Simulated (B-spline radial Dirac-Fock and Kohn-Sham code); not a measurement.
## How the binding energies of Fm⁺ add up

System: fermium as Fm⁺ in the configuration [Rn] 5f11 6d1 7s1 (an excited configuration); nuclear rms radius 5.8852 fm (A = 257).

These are calculated numbers from an atomic code on a B-spline grid; the model is multi-electron Dirac-Fock with separately optimised hole states, Breit and Lamb-shift corrections added in first order. Correlation and solid-state effects are left out. Energies are counted from the vacuum level. Subshells whose hole state is unreliable or did not converge are left out.

All terms are in eV, carry their sign (relaxation lowers the binding energy) and add up to the binding energy; ⟨r⟩ is the mean radius of the orbital in the initial state.

```
subshell  −ε (Koopmans)  relaxation    Breit  self-energy  vacuum polarisation  binding energy  ⟨r⟩ (bohr)
       K       143043.8     -115.71  -645.21      -483.81               137.63        141936.7       0.012
      L1        27816.9      -70.26   -83.85       -84.07                23.44         27602.2       0.049
      L2        26882.1      -76.78  -139.10       -11.24                 3.77         26658.7       0.040
      L3        21030.2      -68.79   -68.80        -7.86                -0.65         20884.1       0.051
      M1         7305.8      -41.54   -17.23       -19.76                 5.57          7232.9       0.129
      M2         6877.6      -43.39   -28.89        -3.19                 1.00          6803.2       0.121
      M3         5487.9      -38.95   -13.35        -2.17                -0.21          5433.2       0.141
      M4         4827.1      -43.03   -12.36         1.14                -0.23          4772.6       0.121
      M5         4561.8      -41.64    -8.21         0.49                -0.22          4512.3       0.127
      N1         2006.1      -21.40    -4.18        -5.43                 1.54          1976.7       0.279
      N2         1806.6      -21.68    -7.12        -0.78                 0.27          1777.2       0.276
      N3         1425.0      -19.32    -2.80        -0.52                -0.07          1402.3       0.314
      N4         1111.2      -19.80    -2.23         0.35                -0.08          1089.5       0.308
      N5         1043.1      -19.13    -1.20         0.18                -0.07          1022.9       0.318
      O1          487.1      -10.10    -1.00        -1.44                 0.41           475.0       0.571
      O2          402.7       -9.74    -1.67        -0.17                 0.06           391.2       0.589
      O3          304.7       -8.29    -0.54        -0.10                -0.03           295.8       0.667
      O4          178.9       -7.38    -0.31         0.10                -0.02           171.3       0.731
      O5          163.9       -6.95    -0.09         0.07                -0.02           156.9       0.758
    O6,7          24.40       -4.37     0.12         0.06                -0.01           20.20       1.074
      P2          54.90       -2.37    -0.27        -0.02                 0.01           52.26       1.389
      P3          37.89       -1.62    -0.06         0.00                -0.01           36.20       1.652
    P4,5          10.91       -0.37     0.00         0.01                 0.00           10.56       2.818
      Q1          12.52       -0.16    -0.02        -0.03                 0.01           12.33       3.524
```

For the deepest level, K (1s), the Breit terms make up -0.455 % of the binding energy, QED -0.244 % and orbital relaxation -0.082 %.

Spin-orbit splittings: 2p 5774.6 eV, 3p 1370.0 eV, 3d 260.3 eV, 4p 375.0 eV, 4d 66.60 eV, 5p 95.39 eV, 5d 14.36 eV.
